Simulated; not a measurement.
Reaction (isomerisation): `FC1(F)C[SiH]1[SiH3]` → `F[SiH](F)/C=C\[SiH3]`

Calculated with an electronic-structure code (gas phase, PBE0-D4/def2-TZVP geometries, no zero-point term in ΔE). CCSD(T)/CBS is the MP2 limit (def2-TZVPP, def2-QZVPP) plus CCSD(T) − MP2 in def2-TZVPP, frozen cores. Functionals use def2-TZVPP. One conformer a species, not always the lowest.

| level | ΔE (kJ/mol) |
| --- | --- |
| ωB97M-V | -452.5 |
| HF/def2-TZVPP | -507.5 |

Problem. What does CCSD(T)/CBS give? (Best estimate.)

Solution. The calculation gave: -473.5 kJ/mol. The listed levels differ from it by 21.0, -34.0 kJ/mol.

Largest T1 diagnostic among the species: 0.014.

In def2-TZVPP, CCSD(T) changes the Hartree–Fock value by +40.9 kJ/mol (the triples alone add +6.5 kJ/mol) and MP2 changes it by +24.6 kJ/mol. From PBE to PBE0 (25 % exact exchange), in def2-TZVPP and without D4, ΔE moves by −17.4 kJ/mol.

CCSD(T)/CBS has its own doubt, a few kJ/mol and more with outer-core shells, so smaller differences from it don't rank the levels.

Wall-clock times of runs on species here (12 atoms): PBE0-D4/def2-TZVPP single point (2 runs), 1.6 to 2.9 s each; PBE0-D4/def2-TZVP relaxation (2 runs), 17 to 27 s each. They ran on one NVIDIA H100 GPU, with 2 threads of AMD EPYC 7R13. The hosts and some GPUs were shared, and the program was a development build.
